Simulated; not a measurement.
Results of a calculation; reference values are marked as such.
Species: In46+. Configuration: [He] 2s0.75 2p0.25 (fractional occupations, a model configuration).

Code: a radial shooting solver on a logarithmic mesh with Libxc functionals. Model: scalar-relativistic Kohn-Sham, PBEsol, spin-polarised, spherical densities, finite nucleus; open shells are filled with parallel spins first (spin-orbit coupling, left out, can overturn this in heavy ions); Fermi nuclear charge, rms radius 4.6156 fm.

Energy parts (eV):
| part | energy |
|---|---|
| total | -74533.110 |
| kinetic | 79546.623 |
| electron-nucleus | -155562.333 |
| Hartree | 2433.234 |
| exchange-correlation | -950.634 |

Orbitals (lengths in bohr, moments of r in powers of bohr; r(90%) holds 90 % of the orbital's charge):
\begin{tabular}{lrrr}
orbital & occ. & eigenvalue (eV) & r(90%) \\ \hline
1s up & 1 & -32291.09 & 0.0530 \\
1s down & 1 & -32275.43 & 0.0530 \\
2s up & 0.75 & -7878.948 & 0.184 \\
2p up & 0.25 & -7599.658 & 0.166 \\
3s up & 0 & -3416.445 & 0.398 \\
3p up & 0 & -3334.183 & 0.385 \\
3d up & 0 & -3283.263 & 0.335 \\
\end{tabular}

The highest occupied level is 2p up at -7599.7 eV. The spin density at the nucleus is 7750 e/bohr^3 (1s -5, 2s 7756). Summed over all electrons, <r^2> = 0.01828 bohr^2, which gives a Langevin (diamagnetic) susceptibility term of -0.0145 x 10^-6 cm^3/mol.

The run behind this took 0.06 s on one thread of Arm Neoverse V2. The host was shared with other jobs.
